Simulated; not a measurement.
Reactions of dichlorosilane (DCS) (`Cl[SiH2]Cl`).

Program: an electronic-structure code. Geometries: PBE0-D4/def2-TZVP. ΔE: electronic, gas phase. CCSD(T)/CBS adds triple-zeta CCSD(T) − MP2 to the extrapolated MP2 energy (def2 sets, frozen cores). This one scheme is used for every species, atoms too. DFT in def2-TZVPP. No spin–orbit coupling; open shells (•) take unrestricted orbitals. Bonds to Br, Ge are less sure, by a few kJ/mol each and by 10 to 20 or more in all where they break to atoms, as the def2 sets lack core-valence functions. Scalar relativity is left out up to krypton. Each species was taken in one conformer, which may not be the lowest. Close contacts that the SMILES don't draw, and that count in the energies: H···Al 2.02 Å in `B[NH][Al]([F])[SH]`.

```csv
reaction,ωB97M-V (eV),CCSD(T)/CBS(def2) (eV)
dichlorosilane → H• + `Cl[SiH]Cl`•,4.20,4.23
dichlorosilane + `C[SiH](C)[SiH2]F` → `C[SiH](C)[SiH2]Cl` + `F[SiH2]Cl`,-0.18,-0.19
dichlorosilane + `C=C[SiH2][GeH3]` → `C=C[SiH2][SiH2]Cl` + `[Cl][GeH3]`,0.48,0.49
dichlorosilane + `CN[SiH2]O` → `O[SiH2]N[SiH2]Cl` + `CCl`,0.11,0.08
dichlorosilane + `C=N` → `C=N[SiH2]Cl` + HCl,0.48,0.47
dichlorosilane + `ClBBr` → `Cl[SiH2]BBr` + Cl₂,3.92,3.87
dichlorosilane + `C[SiH2]O` → `C[SiH2]O[SiH2]Cl` + HCl,-0.27,-0.30
dichlorosilane + `BNCC` → `BN(CC)[SiH2]Cl` + HCl,0.52,0.48
dichlorosilane + `C[S][GeH]([F])[F]` → `CS[SiH](Cl)Cl` + `[F][GeH2][F]`,-0.17,-0.16
dichlorosilane + `B[NH][Al]([F])[SH]` → `BN[SiH2]Cl` + `[F][Al]([SH])[Cl]`,-0.44,-0.45
```

Largest T1 diagnostic: 0.013, for `B[NH][Al]([F])[SH]`.

Wall-clock times of runs on species here (2 to 15 atoms): PBE0-D4/def2-TZVPP single point (27 runs), 0.2 to 9.5 s each on 2 to 4 threads, plus one NVIDIA H100 GPU for 2 of the runs; PBE0-D4/def2-TZVP vibrational analysis (23 runs), 1.5 s to 8.4 min each on 2 to 4 threads. They ran on various AMD EPYC, Arm Neoverse and Intel Xeon processors (where recorded). Some hosts and some GPUs were shared, so the times are rough. The program was a development build.
